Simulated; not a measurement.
Relaxation of TaS (multiplicity 4). Method: B3LYP (VWN5)/def2-TZVP with def2 ECPs, unrestricted.

Input:
```yaml
crystal:
  periodic: [false, false, false]
  atoms:
    - { symbol: Ta, position_ang: [0.0021, 0.0291, -1.2284] }
    - { symbol: S, position_ang: [-0.0021, -0.0291, 1.2284] }
basis:
  gaussian: { orbitals: def2-TZVP }
hamiltonian:
  xc: b3lyp5
magnetization:
  spin_polarized: true
  initial_magnetization: 3
relax:
  f_tol: 0.004
  max_steps: 150
  escape_saddle: false
```

Output:

```
[...]
integrals: 0.02 GiB planned
645 factors; their error is unknown
mean field: 0.25 GiB planned
mean field evaluation 1: about -12378.5563 eV, gradient 2.3e1 eV
mean field evaluation 2: about -12260.5677 eV, gradient 1.2e2 eV
mean field evaluation 4: about -12382.1382 eV, gradient 6.0e0 eV
mean field evaluation 8: about -12382.3932 eV, gradient 1.5e-1 eV
mean field evaluation 16: about -12382.4110 eV, gradient 5.0e-4 eV
mean field evaluation 32: about -12381.8309 eV, gradient 3.9e0 eV
mean field -12382.41097336 eV, -455.0452101715 hartree, gradient 8.3e-6 eV, S^2 3.843936; 3 other end points of the search recorded, 0 dependent functions left out
the calculation of the forces begins
reference -12382.41115285 eV, -455.0452167676 hartree; 16, 13 occupied and 61, 64 virtual orbitals, 645 factors
relax step   1: F+E_penalty+E_count = -12382.41097336 eV  Δ(F+E_penalty+E_count) = +0.000e0 eV  max|allowed force component| = 4.424e0 eV/Å  Δτ_max = 0.0000 Å  (83 SCF iters, accepted)
these checks for a lower state are left out or cut short: starts, cluster_reference, orbital_swaps, neighbouring_geometries, increment
integrals: 0.02 GiB planned
645 factors; their error is unknown
mean field: 0.25 GiB planned
mean field -12383.14035219 eV, -455.0720143488 hartree, gradient 7.7e-6 eV, S^2 3.772190; 0 other end points of the search recorded, 0 dependent functions left out
the calculation of the forces begins
reference -12383.14052860 eV, -455.0720208320 hartree; 16, 13 occupied and 61, 64 virtual orbitals, 645 factors
relax step   2: F+E_penalty+E_count = -12383.14035219 eV  Δ(F+E_penalty+E_count) = -7.294e-1 eV  max|allowed force component| = 2.815e0 eV/Å  Δτ_max = 0.1950 Å  (69 SCF iters, accepted)
these checks for a lower state are left out or cut short: starts, cluster_reference, orbital_swaps, neighbouring_geometries, increment
integrals: 0.02 GiB planned
645 factors; their error is unknown
mean field: 0.25 GiB planned
mean field -12383.24853993 eV, -455.0759901752 hartree, gradient 3.5e-6 eV, S^2 3.781345; 0 other end points of the search recorded, 0 dependent functions left out
the calculation of the forces begins
reference -12383.24871753 eV, -455.0759967016 hartree; 16, 13 occupied and 61, 64 virtual orbitals, 645 factors
relax step   3: F+E_penalty+E_count = -12383.24853993 eV  Δ(F+E_penalty+E_count) = -1.082e-1 eV  max|allowed force component| = 5.158e-1 eV/Å  Δτ_max = 0.0525 Å  (57 SCF iters, accepted)
these checks for a lower state are left out or cut short: starts, cluster_reference, orbital_swaps, neighbouring_geometries, increment
integrals: 0.02 GiB planned
645 factors; their error is unknown
mean field: 0.25 GiB planned
mean field evaluation 64: about -12383.2375 eV, gradient 2.5e-2 eV
mean field -12383.25352322 eV, -455.0761733076 hartree, gradient 7.0e-6 eV, S^2 3.779625; 0 other end points of the search recorded, 0 dependent functions left out
the calculation of the forces begins
reference -12383.25370067 eV, -455.0761798287 hartree; 16, 13 occupied and 61, 64 virtual orbitals, 645 factors
relax step   4: F+E_penalty+E_count = -12383.25352322 eV  Δ(F+E_penalty+E_count) = -4.983e-3 eV  max|allowed force component| = 8.403e-2 eV/Å  Δτ_max = 0.0082 Å  (52 SCF iters, accepted)
these checks for a lower state are left out or cut short: starts, cluster_reference, orbital_swaps, neighbouring_geometries, increment
integrals: 0.02 GiB planned
645 factors; their error is unknown
mean field: 0.25 GiB planned
mean field -12383.25365209 eV, -455.0761780435 hartree, gradient 5.6e-6 eV, S^2 3.779294; 0 other end points of the search recorded, 0 dependent functions left out
the calculation of the forces begins
reference -12383.25382951 eV, -455.0761845635 hartree; 16, 13 occupied and 61, 64 virtual orbitals, 645 factors
relax step   5: F+E_penalty+E_count = -12383.25365209 eV  Δ(F+E_penalty+E_count) = -1.289e-4 eV  max|allowed force component| = 6.376e-3 eV/Å  Δτ_max = 0.0017 Å  (52 SCF iters, accepted)
these checks for a lower state are left out or cut short: starts, cluster_reference, orbital_swaps, neighbouring_geometries, increment
integrals: 0.02 GiB planned
645 factors; their error is unknown
mean field: 0.25 GiB planned
mean field -12383.25365283 eV, -455.0761780707 hartree, gradient 6.0e-6 eV, S^2 3.779316; 0 other end points of the search recorded, 0 dependent functions left out
the calculation of the forces begins
reference -12383.25383025 eV, -455.0761845908 hartree; 16, 13 occupied and 61, 64 virtual orbitals, 645 factors
relax step   6: F+E_penalty+E_count = -12383.25365283 eV  Δ(F+E_penalty+E_count) = -7.391e-7 eV  max|allowed force component| = 1.303e-4 eV/Å  Δτ_max = 0.0001 Å  (50 SCF iters, accepted)
integrals: 0.02 GiB planned
645 factors; their error is unknown
mean field: 0.25 GiB planned
mean field evaluation 96: about -12358.4907 eV, gradient 6.8e1 eV
mean field -12383.25365283 eV, -455.0761780707 hartree, gradient 6.0e-6 eV, S^2 3.779316; 4 other end points of the search recorded, 0 dependent functions left out
the calculation of the forces begins
reference -12383.25383025 eV, -455.0761845908 hartree; 16, 13 occupied and 61, 64 virtual orbitals, 645 factors
Total energy: -12383.25383025 eV, -455.0761845908 hartree
Atom 0 at     0.001840     0.025494    -1.076161 Å, force     0.000000     0.000003    -0.000130 eV/Å
Atom 1 at    -0.001840    -0.025494     1.076161 Å, force    -0.000000    -0.000003     0.000130 eV/Å
Dipole moment:     0.001640     0.022730    -0.959504 e Å
```

Vibrations at the relaxed geometry, end of the output:

```
the calculation of the forces begins
reference -12383.25374498 eV, -455.0761814573 hartree; 16, 13 occupied and 61, 64 virtual orbitals, 645 factors
these checks for a lower state are left out or cut short: stability, starts, cluster_reference, orbital_swaps, neighbouring_geometries, increment
integrals: 0.02 GiB planned
645 factors; their error is unknown
mean field: 0.25 GiB planned
mean field evaluation 128: about -12383.2536 eV, gradient 5.2e-6 eV
mean field -12383.25356629 eV, -455.0761748905 hartree, gradient 1.8e-6 eV, S^2 3.779069; 0 other end points of the search recorded, 0 dependent functions left out
the calculation of the forces begins
reference -12383.25374369 eV, -455.0761814097 hartree; 16, 13 occupied and 61, 64 virtual orbitals, 645 factors
Total energy: -12383.25383025 eV, -455.0761845908 hartree
Atom 0 at     0.001840     0.025494    -1.076161 Å, force     0.000000     0.000003    -0.000131 eV/Å
Atom 1 at    -0.001840    -0.025494     1.076161 Å, force    -0.000000    -0.000003     0.000131 eV/Å
Dipole moment:     0.001640     0.022730    -0.959503 e Å
Vibrations: 523.94 cm⁻¹, zero-point energy 0.032480 eV
```

Outcome: the intended bonds are there; minimum. Spin–orbit coupling is left out, which matters for heavy atoms. At this level the state lies 5.19 kcal/mol above the end found at multiplicity 2, a state with doubts of its own. <S²> = 3.78. Bonds are judged by distance (1.2 times the sum of covalent radii, 1.32 for bridging hydrogen, 1.5 where pieces are held stiffly; atoms across a flat four-ring of two O, N, S or halogen bridges, and doubly bridged s-block atoms, are not joined).
